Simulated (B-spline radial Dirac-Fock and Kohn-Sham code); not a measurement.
Core-level shifts of radium with charge state

Calculated with a radial B-spline solver, using Dirac-Fock energy differences between relaxed states, corrected for Breit and QED terms. Each ion is free and in its tabulated ground configuration. Correlation and solid-state effects are left out.

Reference: Ra, [Rn] 7s2, with L1 19246.4 eV, L2 18491.7 eV, M4 3258.2 eV, N7 286.9 eV, O1 265.2 eV, Kα1 (K-L3) 88464.4 eV, Kβ1 (K-M3) 100117.2 eV, Lα1 (L3-M5) 12336.8 eV. Shifts from it, in eV (a dash: the subshell is empty, belongs to an open shell averaged over j, or its hole state is left out as unreliable):

```
  ion           configuration      L1      L2      M4      N7      O1    Kα1    Kβ1    Lα1
  Ra⁺                [Rn] 7s1    +6.1    +6.1    +6.1    +6.1    +6.0   0.00  +0.01  +0.01
 Ra²⁺  [Xe] 4f14 5d10 6s2 6p6   +13.2   +13.2   +13.2   +13.1   +13.0  +0.03  +0.05  +0.01
 Ra³⁺  [Xe] 4f14 5d10 6s2 6p5   +26.1   +26.1   +26.0   +25.9   +25.6  +0.17  +0.27  +0.08
 Ra⁴⁺  [Xe] 4f14 5d10 6s2 6p4   +39.8   +39.9   +39.7   +39.5   +38.9  +0.36  +0.56  +0.16
 Ra⁵⁺  [Xe] 4f14 5d10 6s2 6p3   +54.3   +54.3   +54.0   +53.7   +52.8  +0.56  +0.89  +0.26
 Ra⁶⁺  [Xe] 4f14 5d10 6s2 6p2   +69.5   +69.5   +69.1   +68.6   +67.3  +0.80  +1.29  +0.38
 Ra⁷⁺  [Xe] 4f14 5d10 6s2 6p1   +85.3   +85.4   +84.8   +84.1   +82.4  +1.08  +1.74  +0.52
 Ra⁸⁺      [Xe] 4f14 5d10 6s2  +101.8  +101.9  +101.1  +100.2   +98.0  +1.39  +2.25  +0.69
 Ra⁹⁺      [Xe] 4f14 5d10 6s1  +120.4  +120.6  +119.6  +118.4       –  +1.63  +2.69  +0.84
Ra¹⁰⁺          [Xe] 4f14 5d10  +139.6  +140.0  +138.7  +137.3  +133.2  +2.10  +3.37  +1.02
```

Over this range L1 (2s) moves by +139.6 eV and Kα1 by +2.1 eV: a line is a difference of two levels that shift in the same direction.
